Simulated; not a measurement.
Ni+, 27 electrons, occupied as [Ar] 3d9. Calculated with a radial shooting solver on a logarithmic mesh with Libxc functionals: scalar-relativistic Kohn-Sham, LDA (Slater exchange, VWN5 correlation), spin-polarised, spherical densities, point nucleus; open shells are filled with parallel spins first.

Local quantities along the radius. ELF = 1/(1 + alpha^2) is the electron localisation function; alpha = (tau - tau_W)/tau_unif compares the Pauli kinetic energy density with that of the uniform gas (summed over spins). tau is taken from the large components.

```
   r/bohr * ELF (the largest magnitude, 1, reaches the edge; | marks zero)
 0.002345 |                                                      *
 0.003053 |                                                      *
 0.004008 |                                                      *
 0.005261 |                                                      *
 0.006905 |                                                      *
 0.008991 |                                                      *
   0.0118 |                                                      *
  0.01549 |                                                      *
  0.02033 |                                                      *
  0.02648 |                                                     *
  0.03475 |                                                    *
  0.04562 |                                              *
  0.05987 |                              *
  0.07796 |                *
   0.1023 |                  *
   0.1343 |                                  *
   0.1763 |                                           *
   0.2296 |                                         *
   0.3013 |                    *
   0.3955 |          *
   0.5192 |                             *
    0.676 |                                         *
   0.8874 |                                       *
    1.165 |                            *
    1.529 |             *
    1.991 |     *
    2.613 | *
     3.43 |*
    4.502 *
    5.862 *
```

On this mesh the ELF has minima near r = 0.089, 0.40 bohr, which separate the shells, and maxima near 0.20 (0.81), 0.77 (0.77).

Timing: the run behind this took 0.18 s of wall time on one thread of Arm Neoverse V2. The host was shared with other jobs.
